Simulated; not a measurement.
Values are calculated unless marked as measured or tabulated.
Correlation energies from several functionals, in hartree. Species: Am2+ [Rn] 5f7; Cu [Ar] 3d10 4s1; Ac+ [Rn] 7s2; Mc [Rn] 5f14 6d10 7s2 7p3; Ne3+ [He] 2s2 2p3. Level of theory: non-relativistic Kohn-Sham, PBE, spin-polarised, spherical densities, point nucleus (a radial shooting solver on a logarithmic mesh with Libxc functionals). Every spin shell is full or empty, so the densities are truly spherical. Functionals are evaluated on that one density, not self-consistently.

| functional | Am2+ | Cu | Ac+ | Mc | Ne3+ |
|---|---|---|---|---|---|
| PW92 | -9.9571 | -2.5436 | -9.2524 | -12.518 | -0.51019 |
| VWN5 | -9.9966 | -2.5558 | -9.2886 | -12.566 | -0.51313 |
| PBE | -5.9408 | -1.3411 | -5.4632 | -7.6186 | -0.19919 |
| P86 | -6.6562 | -1.5246 | -6.1499 | -8.5161 | -0.22237 |
| OP (B88) | -5.0377 | -1.3182 | -4.6903 | -6.3060 | -0.22966 |
| TPSS | -5.9378 | -1.3438 | -5.4614 | -7.6107 | -0.20467 |
| revTPSS | -5.9815 | -1.3666 | -5.5085 | -7.6634 | -0.21162 |
| SCAN | -5.9934 | -1.3645 | -5.5102 | -7.6690 | -0.20124 |
| r2SCAN | -6.0045 | -1.3720 | -5.5308 | -7.6711 | -0.20269 |

Time and hardware: 5 timed runs behind this needed 0.15 to 0.55 s of wall time each (median 0.47 s), on one thread (processor not recorded).
